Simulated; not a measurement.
Reactions of `C=CC(=O)OCCCC`.

Computed with an electronic-structure code on PBE0-D4/def2-TZVP structures; ΔE is electronic, products minus reactants. CCSD(T)/CBS adds triple-zeta CCSD(T) − MP2 to the extrapolated MP2 energy (def2 sets, frozen cores). This one scheme is used for every species, atoms too. DFT in def2-TZVPP. Open shells (•) are unrestricted, without spin–orbit coupling. Spin–orbit coupling would lower the free atoms: a little for C, O. One conformer a species, not always the lowest.

| reaction | PBE0-D4 (kcal/mol) | CCSD/CBS(def2) (kcal/mol) | HF/CBS(def2) (kcal/mol) | r2SCAN-D4 (kcal/mol) | CCSD(T)/CBS(def2) (kcal/mol) |
| --- | --- | --- | --- | --- | --- |
| `C=CC(=O)OCCCC` → `CCC(C(C)=O)C(C)=O` | -8.2 | -7.2 | -4.7 | -8.0 | -7.4 |
| `C=CC(=O)OCCCC` + acetylene → `C#CCOC(=O)C=C` + propane | -2.0 | 0.0 | -2.4 | -1.9 | 0.2 |
| `C=CC(=O)OCCCC` + H₂ → `C=CC(=O)OCC` + ethane | -15.2 | -15.5 | -21.2 | -15.1 | -14.3 |
| `C=CC(=O)OCCCC` → 7 C• + 12 H• + 2 O• | 2138.4 | 2085.2 | 1556.2 | 2130.2 | 2118.6 |

Largest T1 diagnostic: 0.015, for `C#CCOC(=O)C=C`.

Wall times of runs on species here: PBE0-D4/def2-TZVP relaxation (8 runs), 0.15 to 57 s each. They ran on 2 to 5 threads of AMD EPYC 7R13 (where recorded), plus one NVIDIA H100 GPU for 4 of the runs. Some shared hosts and GPUs; development build.
